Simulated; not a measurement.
Ideal-gas functions of CH4BBrSi (`BrC1B[SiH2]1`) at 800 K and 1 bar, from a frequency run at PBE0-D4/def2-TZVP.

Molar mass 134.84 g/mol, point group C1 (symmetry number 1), electronic degeneracy 1, moments of inertia 36.901, 354.739, 374.388 u Å². Harmonic wavenumbers (cm⁻¹, unscaled): 124, 231, 329, 440, 515, 573, 657, 694, 748, 789, 897, 963, 1153, 1276, 2223, 2263, 2717, 3154.

Use S(trans) = R[1.5 ln M + 2.5 ln T − 1.1517]; rotational temperatures θ = 24.2544 K / I; S(rot) = R[ln(√π/σ · √(T³/θAθBθC)) + 1.5]; for each mode x = 1.438777 ν̃/T, S = R[x/(eˣ − 1) − ln(1 − e⁻ˣ)] and H = RT x/(eˣ − 1); 1 cm⁻¹ = 0.0119627 kJ/mol; R = 8.31446 J/(mol·K).

Task: By hand: the entropy, in J/(mol·K).

Result: Translation 190.5. Rotation: θ = 0.6573, 0.0684, 0.0648 K, giving 124.9. Vibration, mode by mode: 20.81, 15.68, 12.80, 10.47, 9.24, 8.42, 7.39, 6.99, 6.45, 6.07, 5.18, 4.71, 3.60, 3.02, 0.78, 0.73, 0.37, 0.19, in all 122.9. Electronic 0.0. Sum 438.3 J/(mol·K).

Task: By hand: H − E and G − E in kJ/mol, counted from the electronic energy.

Result: Zero-point energy ½ × 19746 × 0.0119627 = 118.1; thermal vibration 51.6; translation, rotation and pV give 4 RT = 26.6. H − E = 196.3 kJ/mol, and G − E = 196.3 − 800 × 438.3/1000 = -154.3 kJ/mol.

Vibration gives 28 % of the entropy, 20.8 J/(mol·K) of it from the mode under 150 cm⁻¹: soft modes count most, and the harmonic formula is weakest for them. The sum counts one conformer and one mirror image; others add a mixing term.

Wall times of runs on this molecule (8 atoms): PBE0-D4/def2-TZVP relaxation, 90 s; PBE0-D4/def2-TZVP vibrational analysis, 5.2 min. They ran on 2 threads of Arm Neoverse N1. The hosts were shared with other jobs. The program was a development build.
